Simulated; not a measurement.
`[CH3][In-]1([CH3])[Br+][In-]([CH3])([CH3])[Br+]1`, charge 0, multiplicity 1.

Q: Give a relaxed structure at PBE0-D4/def2-TZVP. (Best estimate.)

A: Computed: 
Z-matrix (Å, degrees):
```
C
In 1 2.132
H 1 1.091 2 110.4
H 1 1.091 2 110.4 3 120.9
H 1 1.090 2 108.3 3 -119.6
Br 2 2.735 1 102.4 3 72.3
Br 2 2.735 1 102.5 3 165.8
C 2 2.132 1 144.3 3 -60.9
In 6 2.735 2 89.3 1 103.4
H 8 1.091 2 110.4 1 -60.3
H 8 1.090 2 110.4 1 60.5
H 8 1.090 2 108.3 1 -179.9
C 9 2.132 6 102.5 2 -103.3
C 9 2.132 6 102.4 2 102.4
H 13 1.091 9 110.4 6 -73.0
H 13 1.090 9 108.3 6 46.5
H 13 1.091 9 110.4 6 166.1
H 14 1.091 9 110.4 6 -166.1
H 14 1.091 9 110.4 6 73.1
H 14 1.090 9 108.3 6 -46.5
```
Point group D2h.
This is one stationary point; other conformers may exist.

Wall-clock time of a run on this molecule (20 atoms): PBE0-D4/def2-TZVP relaxation, 55 s. It ran on one NVIDIA H100 GPU, with 4 threads (processor not recorded). The GPU was shared with other jobs. The program was a development build.
